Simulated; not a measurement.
Reactions of `C[CH2][AlH][OH]`.

Gas-phase electronic energies from the program, PBE0-D4/def2-TZVP geometries. CBS: MP2 limit from def2 TZ/QZ plus the TZ coupled-cluster correction, frozen cores. This one scheme is used for every species, atoms too. Functionals use def2-TZVPP. B3LYP here is the variant with VWN-RPA as its local correlation; programs differ in this. No spin–orbit coupling; open shells (•) take unrestricted orbitals. Spin–orbit coupling would lower the free atoms: a little for Al, C, O. Elements past krypton have def2 core potentials. Bonds to Br, I are less sure, by a few kJ/mol each and by 10 to 20 or more in all where they break to atoms, as the def2 sets lack core-valence functions. Scalar relativity is left out up to krypton. Each species was taken in one conformer, which may not be the lowest. Close contacts that the SMILES don't draw, and that count in the energies: Br···B 2.32 Å in `BCBr`.

```csv
reaction,PBE-D4 (eV),B3LYP-D4 (eV),CCSD(T)/CBS(def2) (eV)
`C[CH2][AlH][OH]` → Al• + 2 C• + 7 H• + O•,42.03,41.61,41.77
`C[CH2][AlH][OH]` + `[SiH3]SS` → `CCSS[SiH3]` + `[OH][AlH2]`,0.15,0.15,0.15
`C[CH2][AlH][OH]` + `BCBr` → `C[CH2][AlH2]` + `OBCBr`,0.09,0.06,0.14
`C[CH2][AlH][OH]` → `[CH2]` (triplet) + `[CH3][AlH][OH]`,4.38,4.23,4.31
`C[CH2][AlH][OH]` → `CC[O][AlH2]`,0.75,0.69,0.78
`C[CH2][AlH][OH]` + `CN[SiH](O)O` → `CN(C)[SiH](O)O` + `[CH3][AlH][OH]`,0.06,0.06,0.09
`C[CH2][AlH][OH]` + `C#COC[SiH3]` → `C#CO[CH2][AlH][OH]` + `CC[SiH3]`,-0.41,-0.31,-0.38
`C[CH2][AlH][OH]` + H₂S → `C[CH2][AlH][SH]` + H₂O,0.10,0.21,0.15
`C[CH2][AlH][OH]` + `C=CCCCC` → `C=[CH][AlH][OH]` + `CCCCCC`,-0.02,-0.06,-0.09
`C[CH2][AlH][OH]` + `COC(Cl)I` → `C[CH2][AlH][I]` + `COC(O)Cl`,-0.37,-0.31,-0.33
```

Largest T1 diagnostic: 0.018, for Al•.

Wall-clock times of runs on species here (3 to 20 atoms): PBE-D4/def2-TZVPP single point (24 runs), 0.2 to 12 s each on 2 to 4 threads, plus one NVIDIA H100 GPU for 3 of the runs; PBE0-D4/def2-TZVP vibrational analysis (19 runs), 0.8 s to 9.5 min each on 2 to 4 threads. They ran on various AMD EPYC, Arm Neoverse and Intel Xeon processors (where recorded). Some hosts and some GPUs were shared, and the program was a development build.
